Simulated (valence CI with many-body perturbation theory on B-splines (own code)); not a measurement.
The numbers below are computed, except where a source is named.
Ladder of approximations for Bk26+

Level of theory: relativistic CI+MBPT: three valence electrons over a frozen Dirac-Fock core [Xe] 4f14, radial functions for each j: 9 s, 9 p, 10 d, 8 f, 5 g, 3 h, 1 i, with the one-electron correlation potential Σ1 (screened to all orders), the two-electron term Σ2, the three-electron term Σ3, Breit, model QED; selected single and double excitations, second order for the rest (own B-spline code, finite nucleus).

No measured spectrum was set against this ion. As an estimate, large intervals hold to a few tenths of a per cent, small ones and those within an open d or f shell to about a per cent. Only levels of the ground parity were solved; by the run's estimate the other parity begins above the list, which can be wrong where configurations are misplaced.

Each rung adds one term. CI alone is the Dirac-Coulomb CI over the frozen core; QED comes last and gives the full result, which names the levels. Energies are above (5d3/2^3) J=3/2 on the same rung, in cm⁻¹.

Levels are named by their leading jj configuration (3d3/2^4 stands for four electrons in 3d with j = 3/2), which in mixed levels can hold well under half, so a name can repeat and another be missing. Letters in brackets count levels of one name in rising energy.

| Level | CI alone | Σ1 | Σ2 | Σ3 | Breit | QED | Full |
| --- | --- | --- | --- | --- | --- | --- | --- |
| (5d3/2^2 5d5/2) J=5/2 [a] | 107986 | +1381 | +382 | +88 | -1903 | +303 | 108235 |
| (5d3/2^2 5d5/2) J=3/2 | 119439 | +1362 | -28 | +227 | -1824 | +297 | 119474 |
| (5d3/2^2 5d5/2) J=7/2 | 129873 | +1431 | -800 | -75 | -2066 | +309 | 128671 |
| (5d3/2^2 5d5/2) J=9/2 | 131517 | +1410 | -1516 | +25 | -2097 | +302 | 129640 |
| (5d3/2^2 5d5/2) J=1/2 | 130159 | +1379 | -233 | +199 | -1869 | +301 | 129936 |
| (5d3/2^2 5d5/2) J=5/2 [b] | 174699 | +1475 | -1101 | -263 | -1967 | +319 | 173160 |
| (5d3/2 5d5/2^2) J=7/2 [a] | 234432 | +2753 | +684 | +35 | -3797 | +602 | 234710 |
| (5d3/2 5d5/2^2) J=9/2 | 244928 | +2801 | -160 | +101 | -3959 | +609 | 244319 |
| (5d3/2 5d5/2^2) J=3/2 [a] | 251552 | +2764 | +1213 | -94 | -3708 | +605 | 252332 |
| (5d3/2 5d5/2^2) J=1/2 | 257156 | +2777 | +945 | +163 | -3750 | +608 | 257899 |
| (5d3/2 5d5/2^2) J=5/2 [a] | 261665 | +2721 | -532 | -296 | -3681 | +595 | 260472 |
| (5d3/2 5d5/2^2) J=11/2 | 265670 | +2820 | -1799 | -1 | -4058 | +608 | 263241 |
| (5d3/2 5d5/2^2) J=5/2 [b] | 278467 | +2830 | -428 | -336 | -3845 | +614 | 277301 |
| (5d3/2 5d5/2^2) J=7/2 [b] | 281257 | +2792 | -1422 | -253 | -3862 | +604 | 279115 |
| (5d3/2 5d5/2^2) J=3/2 [b] | 315812 | +2860 | +1108 | -456 | -3759 | +620 | 316185 |
| (5d5/2^3) J=9/2 | 369854 | +4168 | +1034 | -61 | -5769 | +912 | 370138 |
| (5d5/2^3) J=3/2 | 394768 | +4124 | +1087 | -282 | -5561 | +904 | 395040 |
| (5d5/2^3) J=5/2 | 414294 | +4127 | +2313 | -536 | -5540 | +904 | 415563 |

The middle columns are the shifts that each term adds.

Problem. How does the ionisation energy move along the ladder, and which term matters most?

Solution. CI alone 731.30, + Σ1 733.68, + Σ2 734.85, + Σ3 734.85, + Breit 734.34, + QED 734.41 eV. The largest step is Σ1, 2.38 eV. NIST lists 733 ± 4 eV (theoretical).

Time and hardware: the run behind this took 82 s of wall time on one thread of Arm Neoverse V1. The host was shared, so the time is rough.
